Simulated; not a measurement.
Values are calculated unless marked as measured or tabulated.
Species: Pt2+. Configuration: [Xe] 4f14 5d6 6p2 (not the ground configuration). Code: a radial shooting solver on a logarithmic mesh with Libxc functionals. Model: Dirac Kohn-Sham, SOGGA, spin-unpolarised, spherical densities, finite nucleus; open shells are shared between the two j in proportion to 2j + 1; Fermi nuclear charge, rms radius 5.427 fm.

Radial electron density D(r) = 4 pi r^2 rho(r):

```
   r/bohr * D(r) (the largest magnitude, 145, reaches the edge; | marks zero)
  0.00295 |                *
 0.003434 |                   *
 0.003998 |                      *
 0.004654 |                          *
 0.005418 |                              *
 0.006307 |                                  *
 0.007401 |                                     *
 0.008616 |                                        *
  0.01003 |                                         *
  0.01168 |                                          *
  0.01359 |                                         *
  0.01583 |                                        *
  0.01842 |                                      *
  0.02145 |                                     *
  0.02497 |                                     *
  0.02907 |                                       *
  0.03384 |                                           *
   0.0394 |                                                *
  0.04586 |                                                     *
  0.05339 |                                                      *
  0.06216 |                                                    *
  0.07236 |                                               *
  0.08424 |                                           *
  0.09807 |                                          *
   0.1142 |                                             *
   0.1329 |                                                 *
   0.1547 |                                                  *
   0.1801 |                                            *
   0.2097 |                                   *
   0.2441 |                            *
   0.2842 |                           *
   0.3309 |                              *
   0.3852 |                                *
   0.4484 |                             *
    0.522 |                      *
   0.6077 |               *
   0.7075 |          *
   0.8236 |        *
   0.9665 |      *
    1.125 |     *
     1.31 |   *
    1.525 |  *
    1.775 | *
    2.067 |*
    2.406 |*
    2.801 *
    3.261 *
    3.796 *
    4.419 *
    5.144 *
    5.989 *
    6.972 *
    8.117 *
```

D(r) has 4 maxima, at r = 0.0117, 0.0530, 0.146, 0.382 bohr, and minima at 0.0227, 0.0942, 0.271 bohr, inside which lie 2.02, 11.04, 29.97 electrons.

Run time: the run behind this took 0.19 s on one thread (processor not recorded).
